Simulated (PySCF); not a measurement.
silylarsine (AsH₅Si), SMILES [SiH3][AsH2]. Atoms are numbered in the order given.

```xyz
7

Si    -1.5654    -0.0055     0.0000
As     0.7988     0.0613     0.0000
H     -2.0492     0.7111     1.2086
H     -2.0492     0.7111    -1.2086
H     -2.1178    -1.3846     0.0000
H      0.8850    -0.9908     1.0974
H      0.8850    -0.9908    -1.0974
```

Coordinates come from a PBE0-D3(BJ)/def2-TZVP optimisation.

Method: PBE/def2-TZVPD run with PySCF.

Mulliken values depend strongly on the basis, most of all with diffuse functions as here. Atomic charges (e):

| atom | IAO | Mulliken | meta-Löwdin |
|---|---|---|---|
| Si1 | [?] | 0.04 | 0.28 |
| As2 | [?] | -0.37 | -0.10 |
| H3 | [?] | -0.01 | -0.07 |
| H4 | [?] | -0.01 | -0.07 |
| H5 | [?] | 0.00 | -0.07 |
| H6 | [?] | 0.18 | 0.01 |
| H7 | [?] | 0.18 | 0.01 |

**Question.** Complete the blanks. (The exact figures need the calculation; the answer reports its results.)

**Answer.** 
- Si1, IAO: 0.35
- As2, IAO: -0.05
- H3, IAO: -0.09
- H4, IAO: -0.09
- H5, IAO: -0.10
- H6, IAO: -0.01
- H7, IAO: -0.01
